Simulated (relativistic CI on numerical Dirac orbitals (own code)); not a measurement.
# Level scheme of Cn10+

Computed by Dirac-Coulomb-Breit CI, KLI orbitals optimised for each configuration, QED by a radiative potential, unscaled Slater integrals (own radial code, finite nucleus).

Configurations in the expansion (outside the closed core [Xe] 4f14 5d10): 5f14 6s2 6p6 6d2, 5f14 6s2 6p6 6d 7s, 5f14 6s2 6p6 7s2, 5f14 6s2 6p6 6d 6f, 5f14 6s2 6p6 6d 7p, 5f14 6s2 6p6 7s 7p, 5f14 6s2 6p5 6d3, 5f14 6s2 6p6 6f2, 5f14 6s2 6p6 6f 7s, 5f14 6s2 6p6 6d 6g, 5f14 6s2 6p6 7p2, 5f14 6s2 6p6 5g2, 5f14 6s2 6p6 6d 7d, 5f14 6s2 6p6 5g 7s, 5f14 6s2 6p6 6f 7p, 5f14 6s2 6p6 6d 8s, 5f14 6s2 6p6 6d 5g, 5f14 6s2 6p5 6d2 6f, 5f13 6s2 6p6 6d3, 5f14 6s2 6p6 6d 8p, 5f14 6s2 6p6 6g 7s, 5f14 6s2 6p6 5g 7p, 5f14 6s2 6p6 6g2, 5f14 6s 6p6 6d3, 5f14 6s2 6p5 6d2 7s, 5f14 6s2 6p6 6d 7f, 5f13 6s2 6p6 6d2 5g, 5f14 6s2 6p6 5g 6f, 5f13 6s2 6p6 6d2 7s, 5f14 6s2 6p6 6d 9s, 5f14 6s2 6p5 6d2 6g. Double excitations out of closed p, d and f shells are left out; levels of such configurations are missing from the list, as are those of other unlisted configurations, and high levels can miss mixing partners. These lack a partner that the ground configuration has and come out too high: 5f14 6s2 6p5 6d2 6f, 5f14 6s2 6p5 6d2 7s, 5f13 6s2 6p6 6d2 5g, 5f13 6s2 6p6 6d2 7s, 5f14 6s2 6p5 6d2 6g.

The lowest level is 5f14 6s2 6p6 6d2 3F_2, with 77 % of that term; Hund's rules for 5f14 6s2 6p6 6d2 give 3F with J = 2, in agreement.

```
No.       Configuration  Term  J  E (cm⁻¹)    %  Landé g
  1    5f14 6s2 6p6 6d2    3F  2         0   77    0.753
  2    5f14 6s2 6p6 6d2    3P  0     22412   77         
  3    5f14 6s2 6p6 6d2    3F  3     36249   99    1.083
  4    5f14 6s2 6p6 6d2    3P  2     46794   46    1.172
  5    5f14 6s2 6p6 6d2    1G  4     49584   57    1.105
  6    5f14 6s2 6p6 6d2    3P  1     50939   99    1.500
  7    5f14 6s2 6p6 6d2    3F  4     81748   57    1.144
  8    5f14 6s2 6p6 6d2    3P  2     88262   51    1.240
  9    5f14 6s2 6p6 6d2    1S  0    116431   77         
 10  5f14 6s2 6p6 6d 7s    3D  1    169968  100    0.498
 11  5f14 6s2 6p6 6d 7s    3D  2    174200   74    1.123
 12  5f14 6s2 6p6 6d 7s    3D  3    209745  100    1.333
 13  5f14 6s2 6p6 6d 7s    1D  2    220155   73    1.042
 14  5f14 6s2 6p6 6d 7p   3F°  2    280152   72    0.770
 15  5f14 6s2 6p6 6d 7p   3D°  1    288166   54    0.800
 16  5f14 6s2 6p6 6d 7p   3P°  2    324790   42    1.270
 17  5f14 6s2 6p6 6d 7p   3F°  3    327062   47    1.119
 18    5f14 6s2 6p6 7s2    1S  0    345985   98         
 19  5f14 6s2 6p6 6d 7p   3D°  2    395682   48    1.043
 20  5f14 6s2 6p6 6d 7p   3F°  3    401371   51    1.085
 21  5f14 6s2 6p6 6d 7p   3P°  1    401528   51    1.073
 22         6p5 6d3(4F)   5F°  2    402488   25    1.134
 23  5f14 6s2 6p6 6d 7p   3P°  0    405888   98         
 24         6p5 6d3(4F)   5D°  1    405978   38    1.020
 25         6p5 6d3(4F)   5D°  0    411470   71         
 26         6p5 6d3(2D)   3F°  3    417285   21    1.091
 27         6p5 6d3(4F)   5D°  3    429036   29    1.279
 28         6p5 6d3(4P)   5S°  2    433383   33    1.652
 29         6p5 6d3(4F)   5F°  4    435725   36    1.245
 30  5f14 6s2 6p6 6d 7p   3D°  3    437500   27    1.030
```

Energies count from the lowest computed level; ° marks odd parity. Percentages are summed over parent terms; the parents shown are those of the largest component, closed shells are left out there.

The mean weight of the leading LS term, summed over parents, in these 30 levels is 61 %, and that of the leading jj configuration (from the same eigenvectors) 92 %, so jj coupling describes them better and the LS labels are nominal.

At this charge energies of transitions that change n are usually good to better than 1 %, and those within a shell (Δn = 0) to a few per cent. Terms inside the open d or f shell come out 10 to 20 % too wide with unscaled integrals. Levels and lines within the n = 5 or 6 shells can be off by up to 10 % or somewhat more, and those that change n by about 2 %, since core polarisation is missing.

LS names give the leading component of a level, which can be under half, so a name can repeat, a term be missing and a line seem to break the LS rules.

Run time: the run behind this needed 4.9 s on one thread of Intel Xeon 6975P-C (Granite Rapids). The host was shared with other jobs, which can slow a run.
